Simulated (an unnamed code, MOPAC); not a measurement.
System: LiCl, net charge 0, singlet state. SMILES: [Cl-].[Li+]

Atoms: Li1, Cl2. Bonds: Li1-Cl2.

Bond lengths (Å) and angles (degrees) optimised at AM1 with MOPAC; PM3 with MOPAC; HF/6-31G* with the unnamed code; B3LYP/LANL2DZ with the unnamed code, each started from the B3LYP-D3(BJ)/def2-TZVP structure (unnamed code) of the last column. A row stands for all coordinates that are equal there. 6-31G* holds six Cartesian d functions.

```tsv
coordinate	AM1	PM3	HF/6-31G*	B3LYP/LANL2DZ	B3LYP-D3(BJ)/def2-TZVP
Li1-Cl2	2.019	1.884	2.072	2.087	2.017
```

Mean signed difference of all 1 bond lengths from B3LYP-D3(BJ)/def2-TZVP: AM1 0.002 Å, PM3 -0.133 Å, HF/6-31G* 0.055 Å, B3LYP/LANL2DZ 0.070 Å.
